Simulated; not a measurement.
The hassium ion Hs11+, configuration [Rn] 5f11.

Calculated with a radial shooting solver on a logarithmic mesh with Libxc functionals: non-relativistic Kohn-Sham, Slater X-alpha with alpha = 0.667, spin-unpolarised, spherical densities, point nucleus; relativity is left out, which matters for an element this heavy.

Energy parts (eV):
total: -1020424.55
kinetic: 1020424.55
electron-nucleus: -2402445.64
Hartree: 376164.99
exchange: -14568.45

Orbitals (lengths in bohr, moments of r in powers of bohr; r(max) is where P^2 peaks; r(90%) holds 90 % of the orbital's charge):
| orbital | occ. | eigenvalue (eV) | r(90%) | r(max) | <1/r> |
|---|---|---|---|---|---|
| 1s | 2 | -140270.9 | 0.0249 | 0.009296 | 107.4 |
| 2s | 2 | -25297.30 | 0.0890 | 0.05008 | 25.64 |
| 2p | 6 | -24616.02 | 0.0789 | 0.03867 | 25.70 |
| 3s | 2 | -6867.222 | 0.208 | 0.1340 | 10.24 |
| 3p | 6 | -6520.838 | 0.201 | 0.1251 | 10.22 |
| 3d | 10 | -5871.312 | 0.179 | 0.09682 | 10.19 |
| 4s | 2 | -2027.030 | 0.421 | 0.2863 | 4.789 |
| 4p | 6 | -1857.924 | 0.421 | 0.2818 | 4.724 |
| 4d | 10 | -1539.677 | 0.419 | 0.2676 | 4.599 |
| 4f | 14 | -1091.865 | 0.401 | 0.2200 | 4.416 |
| 5s | 2 | -613.5284 | 0.817 | 0.5628 | 2.358 |
| 5p | 6 | -540.5502 | 0.843 | 0.5722 | 2.278 |
| 5d | 10 | -408.1958 | 0.907 | 0.5925 | 2.106 |
| 5f | 11 | -240.0814 | 1.07 | 0.6365 | 1.784 |
| 6s | 2 | -223.9080 | 1.61 | 1.110 | 1.135 |
| 6p | 6 | -197.5157 | 1.71 | 1.167 | 1.067 |

The highest occupied level is 6p at -197.52 eV. Virial ratio -V/T = 2.00000. Summed over all electrons, <r^2> = 30.35 bohr^2, which gives a Langevin (diamagnetic) susceptibility term of -24 x 10^-6 cm^3/mol.

Time and hardware: the calculation behind this took 0.18 s (wall time) on one thread (processor not recorded).
